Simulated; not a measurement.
# Strength of the C–Si bond: C2H8SeSi → Se(CH3)(SiH2) + CH3

Species: C2H8SeSi `C[SiH2][Se]C`, singlet; Se(CH3)(SiH2), doublet; CH3 (methyl radical) `[CH3]`, doublet. 

Shapes, held fixed at every level: PBE0-D4/def2-TZVP. Flexible molecules stand in one conformer, not always the lowest. Programs: an electronic-structure code. The zero-point and thermal change to 298 K, harmonic and unscaled (PBE0-D4/def2-TZVP), is -17.1 kJ/mol.

Task: Estimate ΔH(298 K) of this reaction.

Result: The highest level, CCSD(T)/def2-TZVPP, gives ΔH(298 K) = +356.5 kJ/mol; the levels span +334.6 to +403.5. The column of differences is taken from that level and isn't an error. No measured value is set beside it here. Open shells run unrestricted unless RO is named. Relativity is left out for Se unless named. Correlated rows may include outer-core shells of Se, which these sets cover unevenly. Core time is wall time times threads, on shared x86 and Arm servers, and rough.

| level | kind | ΔH(298 K) (kJ/mol) | less CCSD(T)/def2-TZVPP | core time (sum over the molecules) |
| --- | --- | --- | --- | --- |
| SPW92/def2-TZVPP | LDA | +403.5 | +47.0 | 15 s |
| PBE0-D4/def2-TZVPP | global hybrid | +350.6 | -5.9 | 31 s |
| r2SCAN0-D4/def2-TZVPP | global hybrid | +334.6 | -21.9 | 52 s |
| B2PLYP/def2-TZVPP | double hybrid | +346.8 | -9.7 | 45 s |
| MP2/def2-TZVPP | perturbation theory | +372.4 | +15.9 | – |
| CCSD(T)/def2-SVP | coupled cluster or CI | +342.5 | -14.0 | 53 s |
| CCSD/def2-SVP | coupled cluster or CI | +337.2 | -19.3 | – |
| CCSD(T)/def2-TZVPP | coupled cluster or CI | +356.5 | 0.0 | 18 min |

Timing: 21 timed runs behind this (inputs of 4 to 12 atoms) took 0.25 s to 3.5 min of wall time each (median 3.6 s), on 2 to 4 threads of Arm Neoverse V1 (where recorded). Of these: PBE0-D4/def2-TZVPP single point (3 runs), 0.35 to 5.5 s each; PBE0-D4/def2-TZVP vibrational analysis (3 runs), 3.1 s to 2.3 min each. Each time covers all that its run computed. Some hosts were shared with other jobs. The program was a development build.
